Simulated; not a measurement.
The numbers below are computed, except where a source is named.
Q: These are the eigenvalues of the occupied orbitals of an atom or ion with whole-number occupations (hartree). Code: a radial shooting solver on a logarithmic mesh with Libxc functionals. Model: Dirac Kohn-Sham, PBE, spin-unpolarised, spherical densities, point nucleus.

| orbital | eigenvalue |
|---|---|
| 1s1/2 | -4145.098 |
| 2s1/2 | -770.8699 |
| 2p1/2 | -742.8580 |
| 2p3/2 | -609.5461 |
| 3s1/2 | -193.8169 |
| 3p1/2 | -181.1343 |
| 3p3/2 | -150.5066 |
| 3d3/2 | -130.4272 |
| 3d5/2 | -124.1813 |
| 4s1/2 | -49.00227 |
| 4p1/2 | -43.31605 |
| 4p3/2 | -35.37726 |
| 4d3/2 | -26.32167 |
| 4d5/2 | -24.85821 |
| 4f5/2 | -12.97010 |
| 4f7/2 | -12.59289 |
| 5s1/2 | -10.77736 |
| 5p1/2 | -8.59559 |
| 5p3/2 | -6.74939 |
| 5d3/2 | -3.56655 |
| 5d5/2 | -3.29444 |
| 6s1/2 | -1.66961 |
| 6p1/2 | -1.04734 |
| 6p3/2 | -0.74774 |
| 7s1/2 | -0.15325 |
| 6d3/2 | -0.09759 |
| 5f5/2 | -0.09713 |
| 6d5/2 | -0.08062 |
| 5f7/2 | -0.07153 |

Which element is it, and in what charge state? The configuration may be excited. Open shells, if any, are shared by 2j + 1.

A: Z = 91, protactinium, charge 0: Pa in [Rn] 5f2 6d1 7s2. The list shows which subshells hold electrons but not how many an open one holds; the 1s level, -4145.1 hartree, gives Z - s = 91.1 by -(Z - s)^2/2, which with screening and relativity narrows Z to a few neighbours, and the depths of the outer levels then fix element, charge and occupations together.

The run behind this took 0.26 s of wall time on one thread (processor not recorded).
